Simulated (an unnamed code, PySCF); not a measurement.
Ge(H)(Me)2(OH) (C₂H₈GeO), SMILES [CH3][GeH]([CH3])[OH]. Atoms are numbered in the order given.

```xyz
12

Ge    -0.2768     0.0397     0.0000
C      0.3363    -0.8923     1.6157
C      0.3363    -0.8923    -1.6157
O      0.3259     1.7362     0.0000
H     -1.8077     0.2216     0.0000
H      1.4339    -0.9829     1.6194
H      0.0259    -0.3431     2.5170
H     -0.0929    -1.9059     1.6560
H      0.0259    -0.3431    -2.5170
H      1.4339    -0.9829    -1.6194
H     -0.0929    -1.9059    -1.6560
H      1.2900     1.7905     0.0000
```

The structure is a stationary point at B3LYP-D3(BJ)/def2-SVP. One conformer was computed; it need not be the lowest.

Vertical ionisation energy (IE) and electron affinity (EA) in eV. Rows of orbital energies are one-electron estimates. Where ΔSCF, EOM or ADC give a negative EA the extra electron is unbound and the value depends on the basis.

| level | IE | EA |
|---|---|---|
| −ε(HOMO), −ε(LUMO), B3LYP/def2-TZVP (PySCF) | 7.63 | -0.32 |
| −ε(HOMO), −ε(LUMO), PBE/def2-TZVP (PySCF) | 6.36 | 0.19 |
| ΔSCF, CAM-B3LYP/def2-SVPD (unnamed code), final states of multiplicity 2 and 2 | 10.21 | -1.45 |
| ΔSCF, PBE/def2-SVPD (unnamed code), final states of multiplicity 2 and 2 | 9.61 | -1.17 |

What vertical singlet–triplet gap does ΔSCF give with CAM-B3LYP/def2-SVPD (unnamed code) and with PBE/def2-SVPD (unnamed code)? (Estimate from the structure and the level; the computed values follow.)

6.69 and 6.03 eV (triplet above singlet where positive).
